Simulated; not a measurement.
Input:

Input:
```yaml
crystal:
  periodic: [false, false, false]
  atoms:
    - {symbol: N, position_ang: [-0.00000000, -0.00000000, -1.00555951]}
    - {symbol: P, position_ang: [0.00000000, 0.00000000, 0.46926111]}
basis:
  gaussian:
    orbitals: cc-pVTZ
total_charge: 1
magnetization: {spin_polarized: true, initial_magnetization: 1}
correlation: {method: ccsd_t, electrons: outside_noble_gas}
```

What final total energy does it print?

-395.11213 Eh (CCSD(T)/cc-pVTZ). The basis has 64 functions.

The determinant is spin-contaminated: <S^2> is 1.41 against 0.75 for a pure state.
